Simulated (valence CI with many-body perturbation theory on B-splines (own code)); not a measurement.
The numbers below are computed, except where a source is named.
Pa67+: what each term of the Hamiltonian does

Level of theory: configuration interaction combined with many-body perturbation theory (CI+MBPT): six valence electrons over a frozen Dirac-Fock core [Ar], radial functions for each j: 7 s, 7 p, 8 d, 6 f, 4 g, 1 h, with the one-electron correlation potential Σ1 (screened to all orders), the two-electron term Σ2, the three-electron term Σ3, Breit, model QED; selected single and double excitations, second order for the rest, scaled by the run's own slope (own B-spline code, finite nucleus).

The last digits are not significant, and no measured levels were compared; by estimate large intervals hold to a few tenths of a per cent, small ones and those within an open d or f shell to about a per cent. Core correlation moves these levels by up to 13000 cm⁻¹, and in measured spectra 5 to 20 % of such shifts remained as error; rates that hang on mixing are uncertain with them. Among the levels kept, up to 680 cm⁻¹ of a level comes from second order outside the variational space, and about a tenth of that is noise between levels of different J, which matters for small intervals. The list stops below the first excitations out of the core. Only levels of the ground parity were solved; by the run's estimate the other parity begins above the list, which can be wrong where configurations are misplaced.

Each rung adds one term. CI alone is the Dirac-Coulomb CI over the frozen core; QED comes last and gives the full result, which names the levels. Energies are above (3d3/2^4 3d5/2^2) J=4 on the same rung, in cm⁻¹.

Levels are named by their leading jj configuration (3d3/2^4 stands for four electrons in 3d with j = 3/2), which in mixed levels can hold well under half, so a name can repeat and another be missing. Letters in brackets count levels of one name in rising energy.

```tsv
Level	CI alone	+ Σ1	+ Σ2	+ Σ3	+ Breit	Full
(3d3/2^4 3d5/2^2) J=2	82729	82761	78611	77620	89735	89739
(3d3/2^4 3d5/2^2) J=0	287062	287198	279573	278977	305262	305300
(3d3/2^3 3d5/2^3) J=3 [a]	1446670	1450410	1457360	1458600	1438280	1442050
(3d3/2^3 3d5/2^3) J=4 [a]	1454140	1457850	1466010	1467110	1438560	1442320
(3d3/2^3 3d5/2^3) J=1 [a]	1495430	1499180	1503910	1504770	1494120	1497890
(3d3/2^3 3d5/2^3) J=6	1556520	1560270	1570390	1569210	1509470	1513220
(3d3/2^3 3d5/2^3) J=5	1549220	1552960	1560900	1561070	1515200	1518950
(3d3/2^3 3d5/2^3) J=2 [a]	1617710	1621480	1623660	1622860	1600310	1604060
(3d3/2^3 3d5/2^3) J=3 [b]	1637640	1641420	1644230	1645080	1615070	1618830
(3d3/2^3 3d5/2^3) J=0	1721870	1725660	1723850	1726600	1704010	1707730
(3d3/2^3 3d5/2^3) J=4 [b]	1791880	1795720	1797390	1796980	1765450	1769230
(3d3/2^3 3d5/2^3) J=1 [b]	1786240	1790070	1788480	1789970	1783290	1787060
(3d3/2^3 3d5/2^3) J=3 [c]	1804060	1807880	1807400	1807830	1787170	1790920
(3d3/2^3 3d5/2^3) J=2 [b]	1803090	1806950	1805770	1806860	1788400	1792200
```

**Question.** How does the ionisation energy move along the ladder, and which term matters most?

**Answer.** CI alone 7855.4, + Σ1 7857.6, + Σ2 7871.2, + Σ3 7871.5, + Breit 7866.9, + QED 7866.9 eV. The largest step is Σ2, 13.6 eV. NIST lists 7870 ± 40 eV (theoretical).

The calculation behind this needed 3 min on one thread of Intel Xeon at 2.3 GHz. The host was shared, so the time is rough.
